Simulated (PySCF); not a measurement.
**EPR parameters of C8H9O**

C8H9O (doublet state).
Numbering: `[CH3:1][C:2](=[O:3])[C:4]1=[CH:5][CH2:6][CH:7]=[CH:8][CH:9]1` (hydrogens: H10, H11, H12 on C1; H13 on C5; H14, H15 on C6; H16 on C7; H17 on C8; H18 on C9)

Structure used (GFN2-xTB), in Å, numbered top down from 1:
```xyz
18
C8H9O angstrom
C      2.788   -0.553    0.153
C      1.804    0.546    0.468
O      2.173    1.631    0.859
C      0.358    0.239    0.276
C     -0.534    1.233    0.563
C     -2.003    1.074    0.421
C     -2.395   -0.279   -0.064
C     -1.475   -1.238   -0.337
C     -0.099   -1.018   -0.181
H      2.593   -1.418    0.782
H      2.694   -0.849   -0.889
H      3.798   -0.195    0.336
H     -0.161    2.185    0.911
H     -2.493    1.287    1.385
H     -2.395    1.848   -0.260
H     -3.450   -0.469   -0.191
H     -1.803   -2.207   -0.688
H      0.590   -1.811   -0.411
```

The hyperfine couplings belong to this conformer and change with its torsions.

Computed, not measured: UKS B3LYP, pcH-1 on C H O, non-relativistic, mean-field spin-orbit, GIAO in PySCF 2.14.0. Geometry: GFN2-xTB, one conformer, isolated molecule. The geometry wasn't refined by DFT: couplings that depend on bond lengths, twists or pyramidal angles can differ widely from those at the functional's own minimum. The SCF solution wasn't tested for stability. ⟨S²⟩ is 0.791 where a pure state has 0.75.

- g1, g2, g3: 2.00218, 2.00247, 2.00283
- g_iso: 2.00249
- Form of g: rhombic: the two nearest values differ by 45 % of g3 − g1
- ⟨S²⟩: 0.7910 (exact 0.7500)

Isotropic coupling and dipolar principal values T1 to T3, in G; ρ(0) is the spin density at the nucleus (MHz turned into gauss with g_iso; 10 G = 1 mT):

| atom | isotope | a_iso | T1 | T2 | T3 | Mulliken spin population | ρ(0) (bohr⁻³) |
| --- | --- | --- | --- | --- | --- | --- | --- |
| C1 | 13C | 0.1 | -0.1 | 0.0 | 0.2 | 0.00 | 0.0002 |
| C2 | 13C | 2.1 | -0.4 | 0.0 | 0.4 | 0.01 | 0.0052 |
| O3 | 17O | 0.8 | -1.8 | -1.6 | 3.3 | -0.03 | -0.0036 |
| C4 | 13C | -13.2 | -8.0 | 3.5 | 4.6 | -0.21 | -0.0330 |
| C5 | 13C | 13.6 | -12.5 | -11.8 | 24.3 | 0.44 | 0.0340 |
| C6 | 13C | -12.2 | -0.6 | -0.2 | 0.7 | -0.09 | -0.0304 |
| C7 | 13C | 13.5 | -12.3 | -11.6 | 23.9 | 0.44 | 0.0337 |
| C8 | 13C | -13.3 | -8.4 | 3.6 | 4.8 | -0.21 | -0.0331 |
| C9 | 13C | 17.3 | -15.8 | -14.9 | 30.7 | 0.57 | 0.0431 |
| H10 | 1H | 0.1 | -0.5 | -0.5 | 1.0 | 0.00 | 0.0000 |
| H11 | 1H | 0.1 | -0.5 | -0.5 | 1.0 | 0.00 | 0.0000 |
| H12 | 1H | -0.1 | -0.3 | -0.2 | 0.5 | 0.00 | 0.0000 |
| H13 | 1H | -10.4 | -5.9 | -0.5 | 6.4 | -0.02 | -0.0065 |
| H14 | 1H | 56.4 | -1.5 | -0.3 | 1.7 | 0.06 | 0.0354 |
| H15 | 1H | 56.6 | -1.5 | -0.3 | 1.7 | 0.06 | 0.0355 |
| H16 | 1H | -10.1 | -5.8 | -0.4 | 6.2 | -0.02 | -0.0063 |
| H17 | 1H | 3.5 | -1.4 | -0.4 | 1.8 | 0.01 | 0.0022 |
| H18 | 1H | -13.0 | -7.8 | 0.1 | 7.7 | -0.03 | -0.0082 |

The largest Mulliken spin populations are on C9 (+0.57), C5 (+0.44), C7 (+0.44) and C8 (-0.21). Three atoms exceed +0.15. The angles at C9 add up to 360.0°, so it is planar.

The SMILES `CC(=O)C1=CCC=C[CH]1` draws the unpaired electron on C9, whose computed spin population is only +0.57.

Axes: g3 points within 9° of the C7–C8 bond.

Under fast tumbling the dipolar parts average out, and these isotropic splittings remain: 2 × 1H (H14/H15, I = 1/2, 3 lines) with 5.65 mT, 1 × 1H (H18, I = 1/2, 2 lines) with 1.30 mT, 1 × 1H (H13, I = 1/2, 2 lines) with 1.04 mT, 1 × 1H (H16, I = 1/2, 2 lines) with 1.01 mT and 1 × 1H (H17, I = 1/2, 2 lines) with 0.35 mT.

Nuclei that the bonding pattern makes equivalent are averaged, as if the motion that swaps them (rotation, inversion, ring flip) were fast.

The 13C coupling of C9 (48.4 MHz) shows only in satellite lines or after enrichment, since that isotope makes up about 1.07 % of natural carbon.

Hardware: one thread, Arm Neoverse V2 (aarch64), shared host. Cost: 1.7 min wall (grids of density and orbitals included), 1.1 GiB resident at most.
